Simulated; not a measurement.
The numbers below are computed, except where a source is named.
Valence configurations of Cf I (all share [Rn]). Level of theory: scalar-relativistic Kohn-Sham, LDA (Slater exchange, Perdew-Wang correlation), spin-polarised, spherical densities, finite nucleus; open shells are filled with parallel spins first (spin-orbit coupling, left out, can overturn this in heavy ions); Fermi nuclear charge, rms radius 5.84 fm (estimated from 0.836 A^(1/3) + 0.57 fm) (a radial shooting solver on a logarithmic mesh with Libxc functionals). Energies are relative to 5f10 7s2; eigenvalues in eV for spin up.

| valence | E (eV) | moment (Bohr magnetons) | e(5f) | e(6d) | e(7p) | e(7s) |
|---|---|---|---|---|---|---|
| 5f10 7s2 | 0.000 | 4 | -5.149 | - | - | -4.255 |
| 5f10 6d2 | 5.830 | 6 | -4.550 | -1.228 | - | - |
| 5f11 6d1 | 5.587 | 4 | -1.599 | -0.709 | - | - |
| 5f8 7s2 7p2 | 14.930 | 8 | -19.788 | - | -3.186 | -8.467 |
| 5f9 6d2 7p1 | 8.859 | 8 | -10.130 | -3.216 | -2.052 | - |
| 5f9 6d1 7s2 | 3.230 | 6 | -9.526 | -2.322 | - | -5.080 |
| 5f9 7s2 7p1 | 4.707 | 6 | -12.282 | - | -2.193 | -6.475 |
| 5f10 7s1 7p1 | 2.837 | 6 | -6.785 | - | -1.954 | -5.611 |
| 5f8 6d4 | 12.453 | 10 | -11.818 | -2.473 | - | - |
| 5f10 6d1 7s1 | 2.569 | 6 | -4.685 | -1.210 | - | -4.476 |

NIST lists [Rn] 5f10 7s2 as the ground configuration; this level of theory agrees among the configurations tried. The energies are those of spherical high-spin densities, not of single terms.

Cost: 10 timed runs behind this took 0.32 to 1.5 s of wall time each (median 0.34 s), on one thread (processor not recorded).
